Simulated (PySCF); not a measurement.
Species: SiH2Me(NHEt), C3H11NSi.
Z-matrix (Å and degrees, PBE0-D3(BJ)/def2-SVP geometry), rows numbered from 1:
```
Si
H   1  1.5062
H   1  1.4982  2  106.22
C   1  1.8742  2  108.05  3  -120.14
H   4  1.1011  1  110.62  2    58.01
H   4  1.1017  1  110.97  2   -61.18
H   4  1.1005  1  110.89  2   178.43
N   1  1.7340  2  115.13  3   118.28
C   8  1.4465  1  125.01  2   -70.81
C   9  1.5231  8  114.77  1    88.87
H   8  1.0149  1  117.36  2    84.68
H   9  1.1056  8  109.58  1  -147.65
H   9  1.1041  8  107.99  1   -33.42
H  10  1.1013  9  111.01  8   -59.61
H  10  1.1017  9  111.38  8   179.79
H  10  1.1022  9  110.90  8    59.88
```

The computed photoelectron lines, unassigned: C 1s: 290.11 (area 1), 290.47 (area 1), 291.44 (area 1) eV; N 1s: 404.12 eV; Si 1s: 1846.34 eV; Si 2p3/2: 106.46 eV.

Theory: PySCF 2.14.0, delta-SCF UKS SCAN, pcX-2 on the ionised atom, pcseg-1 elsewhere, spin-free X2C. One conformer (not necessarily the lowest) at the PBE0-D3(BJ)/def2-SVP geometry, without solvent, vibrations or thermal averaging.

Assign the C 1s lines to atoms.

290.11 eV: C4 (carbon bonded to Si and 3 H); 290.47 eV: C10 (carbon bonded to C and 3 H); 291.44 eV: C9 (carbon bonded to C, N and 2 H). The listed C 1s values span 1.33 eV, from C4 (bonded to 3 H and Si) to C9 (bonded to N, C and 2 H).

Bonded neighbours of each site: Si1: N, C and 2 H; C4: 3 H and Si; N8: C, H and Si; C9: N, C and 2 H; C10: C and 3 H.

What is the C 1s shift of C10 against C9?

290.47 − 291.44 = -0.97 eV, or -94 kJ/mol.

The 2p values add to the ΔSCF energy of one spin-free hole a correction within the shell (spin–orbit coupling, ligand field). 2p1/2 minus 2p3/2 (ligand field included): Si 0.62 eV.

Time: 45 s wall; peak memory 0.59 GiB. Hardware: Arm Neoverse V1, one thread, shared host with 32 logical CPUs at a one-minute load of 8.5.
